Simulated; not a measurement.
Bonds to the group Y in adamantane-like cage (HGe)3(YGe)O6. All species are isolated molecules in the gas phase. Each species was relaxed from one start; no search for lower structures was made at this level. Strings in code marks are SMILES.

The dipole moment from two functionals at the same geometries (PBE0-D3(BJ)/def2-SVP), both: PBE-D3(BJ)/def2-SVP and CAM-B3LYP-D3(BJ)/def2-SVP.

```tsv
species	PBE-D3(BJ)/def2-SVP (D)	CAM-B3LYP-D3(BJ)/def2-SVP (D)
Y = isopropyl (adamantane-like cage (HGe)3(isopropylGe)O6)	1.60	1.46
Y = tert-butyl	1.61	1.47
Y = vinyl	1.38	1.32
Y = phenyl (adamantane-like cage (HGe)3(phenylGe)O6)	1.83	1.71
Y = trifluoromethyl (adamantane-like cage (HGe)3(trifluoromethylGe)O6)	1.65	2.12
Y = 2,2,2-trifluoroethyl	1.50	1.77
```

Over these rows, drawn at random from the members with no instability flagged (it was tested for open shells, ions and some series alone), PBE minus CAM-B3LYP-D3(BJ): mean -0.05 D, from -0.47 D to +0.14 D.
